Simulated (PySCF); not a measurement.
# ¹⁵N chemical shifts

All values are calculated (PySCF 2.14.0 with density-fitted response routines): shielding tensors at PBE0/pcSseg-1 (GIAO), geometry: GFN2-xTB. In vacuum, equivalent nuclei averaged, relativity neglected, single conformer.

Shieldings were converted by a linear fit to measured shifts: ¹⁵N (scatter 6.3 ppm rms vs CH3NO2, solution or neat liquid). Occasional misses reach two or three times the rms, and more in compound classes unlike the fitted ones.

(1) Give the ¹⁵N shifts of `C=NCC[Si@@H](N)O[SiH3]`, `N#Cc1cccc(O)c1`, `CN1NCC[C@@H]1C(F)(F)F`, `[H]/N=C1\Cc2cnccc21`, `CC(=O)N(C)[SiH2]N[SiH3]`.

(2) Order these by ¹⁵N shift, lowest first.
A. N#C[C@@H]1OCOC[C@@H]1Cl
B. [SiH3][Si]([SiH3])([SiH3])NC[SiH2]Cl
C. COCc1cnoc1Cl

## Answers

(1) 
```json
{"compound": "[CH2:1]=[N:2][CH2:3][CH2:4][Si@@H:5]([NH2:6])[O:7][SiH3:8]", "environment": "N2: imine nitrogen", "δ (ppm)": "-4.8"}
{"compound": "[CH2:1]=[N:2][CH2:3][CH2:4][Si@@H:5]([NH2:6])[O:7][SiH3:8]", "environment": "N6: nitrogen bonded to Si, 2 H", "δ (ppm)": "-370.9"}
{"compound": "N#Cc1cccc(O)c1", "environment": "nitrile nitrogen", "δ (ppm)": "-103.6"}
{"compound": "[CH3:1][N:2]1[NH:3][CH2:4][CH2:5][C@@H:6]1[C:7]([F:8])([F:9])[F:10]", "environment": "N3: nitrogen bonded to O or N", "δ (ppm)": "-280.2"}
{"compound": "[CH3:1][N:2]1[NH:3][CH2:4][CH2:5][C@@H:6]1[C:7]([F:8])([F:9])[F:10]", "environment": "N2: nitrogen bonded to O or N", "δ (ppm)": "-294.7"}
{"compound": "[H]/[N:1]=[C:2]1\\[CH2:3][c:4]2[cH:5][n:6][cH:7][cH:8][c:9]21", "environment": "N6: pyridine-type ring nitrogen", "δ (ppm)": "-47.5"}
{"compound": "[H]/[N:1]=[C:2]1\\[CH2:3][c:4]2[cH:5][n:6][cH:7][cH:8][c:9]21", "environment": "N1: imine nitrogen", "δ (ppm)": "-75.6"}
{"compound": "[CH3:1][C:2](=[O:3])[N:4]([CH3:5])[SiH2:6][NH:7][SiH3:8]", "environment": "N4: amide-type nitrogen", "δ (ppm)": "-270.4"}
{"compound": "[CH3:1][C:2](=[O:3])[N:4]([CH3:5])[SiH2:6][NH:7][SiH3:8]", "environment": "N7: nitrogen bonded to 2 Si, H", "δ (ppm)": "-383.1"}
```

(2) B (-395.4 ppm, nitrogen bonded to C, Si, H), A (-97.7 ppm, nitrile nitrogen), C (-7.1 ppm, pyridine-type nitrogen of an azole).

Time and hardware: 8 timed runs behind this (PBE0/pcSseg-1 NMR shielding; inputs of 14 to 22 atoms) took 39 s to 2 min of wall time each (median 85 s), on one thread of various AMD EPYC, Arm Neoverse and Intel Xeon processors (where recorded). Some hosts were shared, so the times are rough.
